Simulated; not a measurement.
Species: neutral meitnerium. Configuration: [Rn] 5f11 6d10 7s2 (a chosen configuration; the ground configuration is not known).

Method: Dirac Kohn-Sham, PBE, spin-unpolarised, spherical densities, point nucleus; open shells are shared between the two j in proportion to 2j + 1; computed with a radial shooting solver on a logarithmic mesh with Libxc functionals.

Energy parts (Ry):
total: -88124.3168
kinetic: 124484.7595
electron-nucleus: -242793.5181
Hartree: 31515.9031
exchange-correlation: -1331.4613

Orbitals (lengths in bohr, moments of r in powers of bohr; r(max) is where P^2 peaks):
1s1/2: occ. 2; eigenvalue (Ry) -13153.24; r(max) 0.005604; <r> 0.01026; <r^2> 0.0001531; <r^4> 7.271e-08
2s1/2: occ. 2; eigenvalue (Ry) -2638.593; r(max) 0.03629; <r> 0.04220; <r^2> 0.002190; <r^4> 8.914e-06
2p1/2: occ. 2; eigenvalue (Ry) -2553.417; r(max) 0.02420; <r> 0.03314; <r^2> 0.001439; <r^4> 4.789e-06
2p3/2: occ. 4; eigenvalue (Ry) -1867.174; r(max) 0.03572; <r> 0.04606; <r^2> 0.002592; <r^4> 0.00001329
3s1/2: occ. 2; eigenvalue (Ry) -702.0666; r(max) 0.1042; <r> 0.1116; <r^2> 0.01444; <r^4> 0.0003210
3p1/2: occ. 2; eigenvalue (Ry) -664.3162; r(max) 0.09537; <r> 0.1037; <r^2> 0.01274; <r^4> 0.0002638
3p3/2: occ. 4; eigenvalue (Ry) -499.3480; r(max) 0.1178; <r> 0.1268; <r^2> 0.01874; <r^4> 0.0005506
3d3/2: occ. 4; eigenvalue (Ry) -445.6375; r(max) 0.08925; <r> 0.1082; <r^2> 0.01376; <r^4> 0.0003333
3d5/2: occ. 6; eigenvalue (Ry) -416.6449; r(max) 0.09478; <r> 0.1145; <r^2> 0.01528; <r^4> 0.0004028
4s1/2: occ. 2; eigenvalue (Ry) -198.2820; r(max) 0.2310; <r> 0.2398; <r^2> 0.06518; <r^4> 0.006080
4p1/2: occ. 2; eigenvalue (Ry) -180.6767; r(max) 0.2260; <r> 0.2362; <r^2> 0.06377; <r^4> 0.005955
4p3/2: occ. 4; eigenvalue (Ry) -134.1804; r(max) 0.2673; <r> 0.2785; <r^2> 0.08821; <r^4> 0.01125
4d3/2: occ. 4; eigenvalue (Ry) -108.2971; r(max) 0.2533; <r> 0.2703; <r^2> 0.08417; <r^4> 0.01077
4d5/2: occ. 6; eigenvalue (Ry) -100.6132; r(max) 0.2641; <r> 0.2817; <r^2> 0.09120; <r^4> 0.01258
4f5/2: occ. 6; eigenvalue (Ry) -66.60821; r(max) 0.2168; <r> 0.2614; <r^2> 0.07895; <r^4> 0.01056
4f7/2: occ. 8; eigenvalue (Ry) -64.37282; r(max) 0.2213; <r> 0.2667; <r^2> 0.08206; <r^4> 0.01135
5s1/2: occ. 2; eigenvalue (Ry) -50.92631; r(max) 0.4622; <r> 0.4768; <r^2> 0.2545; <r^4> 0.08985
5p1/2: occ. 2; eigenvalue (Ry) -43.32747; r(max) 0.4685; <r> 0.4869; <r^2> 0.2665; <r^4> 0.1000
5p3/2: occ. 4; eigenvalue (Ry) -30.23761; r(max) 0.5465; <r> 0.5701; <r^2> 0.3646; <r^4> 0.1869
5d3/2: occ. 4; eigenvalue (Ry) -19.55291; r(max) 0.5669; <r> 0.6052; <r^2> 0.4149; <r^4> 0.2515
5d5/2: occ. 6; eigenvalue (Ry) -17.65498; r(max) 0.5891; <r> 0.6302; <r^2> 0.4496; <r^4> 0.2957
6s1/2: occ. 2; eigenvalue (Ry) -9.12044; r(max) 0.9175; <r> 0.9742; <r^2> 1.057; <r^4> 1.567
6p1/2: occ. 2; eigenvalue (Ry) -6.44833; r(max) 0.9681; <r> 1.046; <r^2> 1.224; <r^4> 2.149
5f5/2: occ. 4.71429; eigenvalue (Ry) -5.13465; r(max) 0.6398; <r> 0.7386; <r^2> 0.6340; <r^4> 0.6702
5f7/2: occ. 6.28571; eigenvalue (Ry) -4.74327; r(max) 0.6520; <r> 0.7550; <r^2> 0.6628; <r^4> 0.7357
6p3/2: occ. 4; eigenvalue (Ry) -3.69912; r(max) 1.155; <r> 1.272; <r^2> 1.816; <r^4> 4.828
6d3/2: occ. 4; eigenvalue (Ry) -0.75190; r(max) 1.393; <r> 1.707; <r^2> 3.393; <r^4> 20.44
7s1/2: occ. 2; eigenvalue (Ry) -0.63810; r(max) 2.164; <r> 2.564; <r^2> 7.480; <r^4> 89.60
6d5/2: occ. 6; eigenvalue (Ry) -0.53878; r(max) 1.476; <r> 1.855; <r^2> 4.044; <r^4> 30.47

The highest occupied level is 6d5/2 at -7.330 eV. The density falls to 0.001 e/bohr^3 at r = 4.37 bohr.

The calculation behind this needed 0.24 s on one thread (processor not recorded).
